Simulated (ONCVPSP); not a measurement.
**Before and after: ONCV potential for Md (Z = 101)**

Md (Z = 101), optimised norm-conserving Vanderbilt (ONCV), made with ONCVPSP 4.0.1 (LDA (Perdew-Wang 92), non-relativistic). Core [Xe] 4f14 5d10 5f12, reference 6s2 6p6 6d1 7s2. Waves: 6s+7s: rc 2.05 bohr, ncon 4, nbas 8, qcut 5.7 1/bohr, 2 projectors; 6p: rc 1.85 bohr, ncon 5, nbas 10, qcut 5.3 1/bohr, 3 projectors, debl 0.8 Ha; 6d: rc 3.65 bohr, ncon 4, nbas 9, qcut 4.5 1/bohr, 1 projector. Local part: polynomial inside 1.55 bohr (lpopt 2, dvloc0 0 Ha). Core correction: polynomial model core, fcfact 0.65.

In the p channel the program set the typed energies aside and used -0.971, 0.250, 1.050 Ha.

Change: p: qcut 3.4.

Cutoffs: the cutoffs (Ha) at which the residual kinetic energy of the hardest occupied pseudo-wave falls to 1 and 0.1 mHa per electron; they do not see the model core or the augmentation charge, which bear on the density cutoff. Errors are all-electron minus pseudo energies relative to the spin-unpolarised reference configuration.

Q: How do hardness, ghosts and transferability respond?

A: The potential gets harder (17 Ha and 87 Ha → 84 Ha and 99 Ha); a bound ghost appears in p, which as a rule spoils a file; the errors of the 4 common tests hardly move.

```tsv
quantity	base	changed
cutoff, loose	17 Ha	84 Ha
cutoff, tight	87 Ha	99 Ha
loose cutoff by channel	s 12 Ha, p 17 Ha, d 6.2 Ha	s 12 Ha, p 84 Ha, d 6.2 Ha
bound ghosts	none	p
GHOST(+) flags under 300 eV	s at 154.1 eV	s at 154.1 eV
error for 6s2 6p6 6d1 7s1, meV [ΔE 6.24 eV]	-0.8	-0.7
error for 6s2 6p6 6d1 7s0, meV [ΔE 17.56 eV]	-7.1	-6.9
error for 6s2 6p6 6d0 7s0, meV [ΔE 37.88 eV]	-35	-34
error for 6s2 6p6 6d1.5 7s1.5, meV [ΔE 0.21 eV]	+0.5	+0.4
s: phases at 2.09 bohr within 0.05 rad from the reference energy up to (Ha; the scan ends near 5)	to the end of the scan	to the end of the scan
p: phases at 1.87 bohr within 0.05 rad from the reference energy up to (Ha; the scan ends near 5)	to the end of the scan	to the end of the scan
d: phases at 3.70 bohr within 0.05 rad from the reference energy up to (Ha; the scan ends near 5)	0.5	0.5
rms error of d²Exc/dni dnj with the model core, mHa	0.15	0.13
```

 A true bound ghost makes a file unfit for plane-wave use even where its test errors are small: the radial tests pick states by their node count and pass the ghost by.

Cost: of two timed runs behind this, the shorter needed 9 s of wall time and the longer 9.2 s, on one thread (processor not recorded).
